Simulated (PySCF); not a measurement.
**A survey of 29Si NMR shifts**

- geometry: GFN2-xTB
- shieldings: GIAO PBE0/pcSseg-1
- code: PySCF 2.14.0 with density-fitted response routines
- one computed conformer, non-relativistic, isolated molecule, fast rotation and ring inversion assumed for equivalent nuclei

Shieldings were converted by a linear fit to measured shifts: 29Si: δ = 279.94 − 0.822σ (rms 8.9 ppm, 72 shifts, 25.8 ppm with the 6 outliers that the fit left out vs TMS, solution or neat liquid). Occasional misses reach two or three times the rms, and more in compound classes unlike the fitted ones.

Give the 29Si shifts of `N#CC[Si@H](N)[SiH3]`, `CC(C)[Si@@H](F)[C@H]1OC=C[SiH2]1`, `COC1=CO[Si@@H](CCl)[SiH2]1`, `CCO[C@@H](F)[Si@H]1CC=C[SiH2]1`, `C=C[C@@H](F)/C(=C\[SiH3])CO[SiH3]`, `CC[C@@H](C)N[SiH2]C`, `CC(=O)[C@@H]([SiH3])[SiH2]/C=C\CF`, `N#C[C@H]([SiH3])[SiH2]N`, `O=C(O)C/C=C(\Cl)[SiH2][SiH3]`.

Answers


```json
{"compound": "[N:1]#[C:2][CH2:3][Si@H:4]([NH2:5])[SiH3:6]", "environment": "Si4: silicon bonded to C, N, Si, H", "δ (ppm)": "-26.1"}
{"compound": "[N:1]#[C:2][CH2:3][Si@H:4]([NH2:5])[SiH3:6]", "environment": "Si6: silicon bonded to Si, 3 H", "δ (ppm)": "-104.8"}
{"compound": "[CH3:1][CH:2]([CH3:3])[Si@@H:4]([F:5])[C@H:6]1[O:7][CH:8]=[CH:9][SiH2:10]1", "environment": "Si4: silicon bonded to 2 C, F, H", "δ (ppm)": "8.2"}
{"compound": "[CH3:1][CH:2]([CH3:3])[Si@@H:4]([F:5])[C@H:6]1[O:7][CH:8]=[CH:9][SiH2:10]1", "environment": "Si10: silicon bonded to 2 C, 2 H, in a 5-membered ring", "δ (ppm)": "-39.4"}
{"compound": "[CH3:1][O:2][C:3]1=[CH:4][O:5][Si@@H:6]([CH2:7][Cl:8])[SiH2:9]1", "environment": "Si6: silicon bonded to C, O, Si, H, in a 5-membered ring", "δ (ppm)": "-10.3"}
{"compound": "[CH3:1][O:2][C:3]1=[CH:4][O:5][Si@@H:6]([CH2:7][Cl:8])[SiH2:9]1", "environment": "Si9: silicon bonded to C, Si, 2 H, in a 5-membered ring", "δ (ppm)": "-76.2"}
{"compound": "[CH3:1][CH2:2][O:3][C@@H:4]([F:5])[Si@H:6]1[CH2:7][CH:8]=[CH:9][SiH2:10]1", "environment": "Si6: silicon bonded to 2 C, Si, H, in a 5-membered ring", "δ (ppm)": "-37.1"}
{"compound": "[CH3:1][CH2:2][O:3][C@@H:4]([F:5])[Si@H:6]1[CH2:7][CH:8]=[CH:9][SiH2:10]1", "environment": "Si10: silicon bonded to C, Si, 2 H, in a 5-membered ring", "δ (ppm)": "-68.8"}
{"compound": "[CH2:1]=[CH:2][C@@H:3]([F:4])/[C:5](=[CH:6]\\[SiH3:7])[CH2:8][O:9][SiH3:10]", "environment": "Si10: silicon bonded to O, 3 H", "δ (ppm)": "-40.8"}
{"compound": "[CH2:1]=[CH:2][C@@H:3]([F:4])/[C:5](=[CH:6]\\[SiH3:7])[CH2:8][O:9][SiH3:10]", "environment": "Si7: silicon bonded to C, 3 H", "δ (ppm)": "-75.9"}
{"compound": "CC[C@@H](C)N[SiH2]C", "environment": "silicon bonded to C, N, 2 H", "δ (ppm)": "-37.8"}
{"compound": "[CH3:1][C:2](=[O:3])[C@@H:4]([SiH3:5])[SiH2:6]/[CH:7]=[CH:8]\\[CH2:9][F:10]", "environment": "Si6: silicon bonded to 2 C, 2 H", "δ (ppm)": "-44.6"}
{"compound": "[CH3:1][C:2](=[O:3])[C@@H:4]([SiH3:5])[SiH2:6]/[CH:7]=[CH:8]\\[CH2:9][F:10]", "environment": "Si5: silicon bonded to C, 3 H", "δ (ppm)": "-64.3"}
{"compound": "[N:1]#[C:2][C@H:3]([SiH3:4])[SiH2:5][NH2:6]", "environment": "Si5: silicon bonded to C, N, 2 H", "δ (ppm)": "-34.1"}
{"compound": "[N:1]#[C:2][C@H:3]([SiH3:4])[SiH2:5][NH2:6]", "environment": "Si4: silicon bonded to C, 3 H", "δ (ppm)": "-59.8"}
{"compound": "[O:1]=[C:2]([OH:3])[CH2:4]/[CH:5]=[C:6](\\[Cl:7])[SiH2:8][SiH3:9]", "environment": "Si8: silicon bonded to C, Si, 2 H", "δ (ppm)": "-60.8"}
{"compound": "[O:1]=[C:2]([OH:3])[CH2:4]/[CH:5]=[C:6](\\[Cl:7])[SiH2:8][SiH3:9]", "environment": "Si9: silicon bonded to Si, 3 H", "δ (ppm)": "-102.7"}
```

Cost: 9 timed runs behind this (PBE0/pcSseg-1 NMR shielding; inputs of 14 to 23 atoms) took 18 s to 2.5 min of wall time each (median 81 s), on one thread of various Arm Neoverse processors. The hosts were shared, so the times are rough.
